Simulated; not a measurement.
Basis sets compared for OsCp(CO)2(CN) (C8H5NO2Os). The state is a singlet with charge 0. Geometry PBE-D4/def2-SVP. The program on 2 threads of AMD EPYC 7R13 on a shared host and a share (18 GiB) of an NVIDIA H100 80GB HBM3; times are rough, and most runs start from earlier orbitals.

Cartesian coordinates in Å:
```
Os -0.5857 0.0764 -0.3079
C 0.8543 0.6249 1.4163
C 1.6114 0.6376 0.1968
C 1.6088 -0.6801 -0.3592
C 0.8414 -1.5307 0.5268
C 0.3800 -0.7267 1.6173
H 0.6919 1.4780 2.0845
H 2.0740 1.5226 -0.2578
H 2.1127 -0.9920 -1.2812
H 0.6711 -2.6067 0.4004
H -0.2120 -1.0793 2.4711
C -2.3048 0.4308 0.3821
O -3.3470 0.6352 0.8559
C -1.3453 -0.8714 -1.7529
O -1.7750 -1.4928 -2.6368
C -0.6708 1.7779 -1.3824
N -0.6050 2.7964 -1.9729
```

In the def2 sets Os takes a core potential; there is no spin–orbit coupling. Single mean-field runs in def2-TZVP are fitted with def2-universal-jkfit.

Binding counts from free atoms (Os quintet, C triplet, H doublet, O triplet, N quartet) in the same basis, without a counterpoise term.

```json
{"level": "PBE-D4/def2-SVP", "functions": "211", "energy (Eh)": "-602.9511", "HOMO (eV)": "-5.98", "LUMO (eV)": "-2.27", "binding per atom (eV)": "5.71", "wall time": "6.5 s"}
{"level": "PBE0-D4/def2-SVP", "functions": "211", "energy (Eh)": "-602.8847", "HOMO (eV)": "-7.16", "LUMO (eV)": "-1.37", "binding per atom (eV)": "5.49", "wall time": "10 s"}
```

**Question.** Estimate the rows for PBE-D4/def2-TZVP, PBE0-D4/def2-TZVP.

**Answer.** 
```
            level  functions  energy (Eh)  HOMO (eV)  LUMO (eV)  binding per atom (eV)  wall time
 PBE-D4/def2-TZVP        411    -603.5451      -6.09      -2.38                   5.66      2.2 s
PBE0-D4/def2-TZVP        411    -603.4787      -7.21      -1.42                   5.45      2.7 s
```
